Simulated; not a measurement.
All-electron atom: Sm+ in [Kr] 4d10 4f6 5s2 5p4 6s1 5d2 (not the ground configuration). Method: Dirac Kohn-Sham, LDA (Slater exchange, Perdew-Wang correlation), spin-unpolarised, spherical densities, point nucleus; open shells fill j = l - 1/2 first; computed with a radial shooting solver on a logarithmic mesh with Libxc functionals.

Normalised radial functions P(r) = r R(r) (large component), r in bohr:

r          4f5/2
0.001096  0.0000
0.001729  0.0000
0.002728  0.0000
0.004304  0.0000
0.00679   0.0000
0.01071   0.0000
0.0169    0.0002
0.02667   0.0009
0.04208   0.0043
0.06639   0.0190
0.1047    0.0715
0.1653    0.2203
0.2607    0.5209
0.4114    0.8834
0.649     1.0198
1.024     0.8128
1.616     0.4624
2.549     0.1836
4.022     0.0461
6.345     0.0054
10.01     0.0002

4f5/2: eigenvalue -13.579 eV, 0 radial nodes, <r> = 0.956 bohr, 90 % of the charge inside 1.66 bohr.

Run time: the calculation behind this took 0.29 s of wall time on one thread (processor not recorded).
